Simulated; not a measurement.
C2H9FSi, singlet: at the start structure of a reaction step.

Input (in.yaml):

```yaml
crystal:
  periodic: [false, false, false]
  atoms:
    - {symbol: Si, position_ang: [-0.267503, 0.308968, 0.688595]}
    - {symbol: H, position_ang: [1.145566, 0.690527, 1.049857]}
    - {symbol: C, position_ang: [-0.350351, -1.545812, 0.508381]}
    - {symbol: C, position_ang: [-0.739349, 1.205857, -0.877482]}
    - {symbol: H, position_ang: [-1.093942, 0.770763, 1.837278]}
    - {symbol: H, position_ang: [2.238916, 0.253645, -0.123117]}
    - {symbol: F, position_ang: [2.683986, -0.061376, -0.877076]}
    - {symbol: H, position_ang: [0.315647, -1.881306, -0.290263]}
    - {symbol: H, position_ang: [-1.366363, -1.864592, 0.262391]}
    - {symbol: H, position_ang: [-0.053733, -2.045861, 1.432871]}
    - {symbol: H, position_ang: [-0.664566, 2.287965, -0.750387]}
    - {symbol: H, position_ang: [-0.080885, 0.912083, -1.698438]}
    - {symbol: H, position_ang: [-1.767424, 0.969138, -1.162711]}
basis:
  gaussian: {orbitals: def2-TZVPP}
hamiltonian: {xc: {name: wB97M-V}}
```

Launched with

```bash
dft run in.yaml --threads 4 --pin off --events-out ev --progress --plain --max-ram 9574MiB
```

What the program printed:

```
Functional definition: wB97M-V
  name "wB97M-V"
  cite "Mardirossian & Head-Gordon, J. Chem. Phys. 144, 214110 (2016) doi:10.1063/1.4952647"
  cite "Becke, J. Chem. Phys. 107, 8554 (1997) doi:10.1063/1.475007"
  cite "Vydrov & Van Voorhis, J. Chem. Phys. 133, 244103 (2010) doi:10.1063/1.3521275"
  # Of w^i u^j: cxij and so on, Table III.
  parameter omega = 0.3/bohr
  parameter cx = 0.15
  parameter cx01 = 1.007
  parameter cx10 = 0.259
  parameter css00 = 0.443
  parameter css04 = -1.437
  parameter css10 = -4.535
  parameter css20 = -3.390
  parameter css43 = 4.278
  parameter cos00 = 1.000
  parameter cos10 = 1.358
  parameter cos20 = 2.924
  parameter cos21 = -8.812
  parameter cos60 = -1.390
  parameter cos61 = 9.142
  parameter b = 6.0
  parameter c = 0.01
  gx(w, u) = 1 - cx + cx01*u + cx10*w
  gss(w, u) = css00 + css04*u^4 + css10*w + css20*w^2 + css43*w^4*u^3
  gos(w, u) = cos00 + cos10*w + (cos20 + cos21*u)*w^2 + (cos60 + cos61*u)*w^6
  exchange = spin_sum(e_x_unif_sr(omega)*gx(b97_w, b97_u_x)) + cx*exact_x_sr(omega) + exact_x_lr(omega)
  correlation = spin_sum(e_c_pw_mod_same_spin*gss(b97_w, b97_u_same))
      + integral(e_c_pw_mod_opposite_spin*gos(b97_w_opposite, b97_u_opposite)) + vv10(b, c)
1338 factors; their error is unknown
346 factors; integrals over basis functions are off by at most 1.0e-5 eV
mean field evaluation 1: about -12809.1304 eV, gradient 5.6e1 eV
mean field evaluation 2: about -12811.2421 eV, gradient 4.8e1 eV
mean field evaluation 4: about -12815.3434 eV, gradient 1.9e0 eV
mean field evaluation 8: about -12815.3604 eV, gradient 4.7e-2 eV
mean field evaluation 16: about -12815.3585 eV, gradient 1.5e-5 eV
mean field -12815.35850068 eV, -470.9557383379 hartree, gradient 1.6e-5 eV, S^2 0.000000; 0 other end points of the search recorded, 0 dependent functions left out
reference -12815.35855165 eV, -470.9557402112 hartree; 22, 22 occupied and 239, 239 virtual orbitals, 1338 factors
Total energy: -12815.35855165 eV, -470.9557402112 hartree
```

The run took 13 s on 4 CPU threads of an Arm Neoverse N1 (shared host), with 0.65 GiB of host memory at its peak.
